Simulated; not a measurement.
The carbon ion C3+, 3 electrons, occupied as [He] 2s0.5 3d0.5 (fractional occupations, a model configuration).

Calculated with a radial shooting solver on a logarithmic mesh with Libxc functionals: non-relativistic Kohn-Sham, HCTH/407, spin-polarised, spherical densities, point nucleus; open shells are filled with parallel spins first.

Energy parts (eV):
part                     energy
total                  -925.343
kinetic                 922.367
electron-nucleus      -1980.451
Hartree                 236.411
exchange-correlation   -103.670

Orbitals (lengths in bohr, moments of r in powers of bohr):
\begin{tabular}{lrrr}
orbital & occ. & eigenvalue (eV) & <1/r> \\ \hline
1s up & 1 & -339.1802 & 5.678 \\
1s down & 1 & -338.9058 & 5.667 \\
2s up & 0.5 & -59.8739 & 1.130 \\
3d up & 0.5 & -19.5907 & 0.4401 \\
\end{tabular}

The highest occupied level is 3d up at -19.591 eV. Spin moment in Bohr magnetons: 1. Summed over all electrons, <r^2> = 5.239 bohr^2, which gives a Langevin (diamagnetic) susceptibility term of -4.15 x 10^-6 cm^3/mol. The density falls to 0.001 e/bohr^3 at r = 3.28 bohr. The spin density at the nucleus is 2.557 e/bohr^3 (1s 0.212, 2s 2.345), a Fermi contact field of 134 T.

Run time: the run behind this needed 0.06 s of wall time on one thread of Arm Neoverse V2. The host was shared, so the time is rough.
